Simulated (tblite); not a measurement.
Compound: C₄H₁₂O₂SSi.
Structure used (GFN2-xTB), in Å, numbered top down from 1:
```xyz
20
C4H12O2SSi angstrom
C      2.739    1.542    0.834
O      1.558    0.983    0.342
Si     1.326    0.202   -1.069
O     -0.257   -0.032   -1.203
C     -1.159   -0.975   -0.697
C     -2.562   -0.591   -1.153
C     -1.074   -1.103    0.824
S     -1.482    0.440    1.702
H      3.029    2.408    0.235
H      3.555    0.816    0.814
H      2.560    1.856    1.863
H      2.106   -1.039   -1.056
H      1.582    1.051   -2.221
H     -0.891   -1.958   -1.118
H     -2.866    0.334   -0.669
H     -2.566   -0.439   -2.229
H     -3.267   -1.378   -0.898
H     -1.792   -1.843    1.175
H     -0.068   -1.399    1.121
H     -0.476    1.135    1.183
```

All values are computed: GFN2-xTB (tblite) harmonic vibrations without scaling, gas phase. Against measured fundamentals such values can be off by several per cent, at times by over 20. Modes of hydrogen on silicon and sulfur can be 10 to 20 % off. One conformer, not necessarily the lowest.

Harmonic wavenumbers (cm⁻¹): 30.0, 57.8, 71.4, 109.9, 118.2, 151.5, 164.6, 188.1, 199.4, 276.2, 279.4, 339.7, 416.8, 547.4, 577.3, 638.3, 686.1, 738.1, 764.9, 782.1, 798.0, 812.2, 909.7, 943.0, 1032.8, 1058.8, 1098.6, 1135.8, 1139.9, 1158.5, 1165.1, 1208.5, 1238.9, 1301.6, 1317.3, 1396.6, 1418.8, 1428.5, 1471.5, 1479.7, 1485.7, 1488.4, 2217.1, 2333.9, 2466.3, 2831.3, 2955.2, 2968.1, 2981.1, 2991.5, 3013.2, 3042.5, 3045.3, 3054.7.

A = 1916, B = 995.3, C = 722.5 MHz; mass 152.033 u (most abundant isotopes); point group C1, symmetry number 1.

Zero-point energy?

Half the sum of the wavenumbers: 33763 cm⁻¹ = 403.89 kJ/mol.

Entropy at 400 K, 1 bar (ideal gas, RRHO, classical rotation)?

Translation 177.62, rotation 128.50, vibration 214.26: S = 520.4 J/(mol K).

And Cp and H(400 K) − H(0)?

Cp = 222.75 J/(mol K), of which vibrations give 189.49 (their classical limit is 54 R = 449.0); H(400 K) − H(0) = 54.88 kJ/mol without the zero-point energy, 41.57 from vibrations.

What must be added to the electronic energy to get the Gibbs energy at 400 K and 1 bar?

ZPE + [H(400 K) − H(0)] − T·S = 403.89 + 54.88 − 208.15 = 250.62 kJ/mol.

Which modes carry the vibrational entropy at 400 K?

30.0 cm⁻¹: 26.83; 57.8 cm⁻¹: 21.39; 71.4 cm⁻¹: 19.64; 109.9 cm⁻¹: 16.09; 118.2 cm⁻¹: 15.49; 151.5 cm⁻¹: 13.46 J/(mol K); the other 48 give 101.36 together.

Blend soft modes into free rotors: weight 1/[1 + (100 cm⁻¹/ν̃)⁴] for the oscillator and the rest for a rotor with moment μB/(μ + B), μ = h/(8π²ν), B = 10⁻⁴⁴ kg m². What vibrational entropy results?

193.28 J/(mol K) in place of 214.26, which changes −T·S at 400 K by +8.39 kJ/mol.

Hindered rotation and anharmonicity are outside this model. Other conformers, if any are populated, would add a mixing term that is left out. The structure is chiral; the term R ln 2 for an equal mix with its mirror image is left out.

Timing: the GFN2-xTB harmonic vibrations run behind this (20 atoms in its input) took 1.5 s of wall time on one thread of Arm Neoverse N1. The host was shared, so the time is rough.
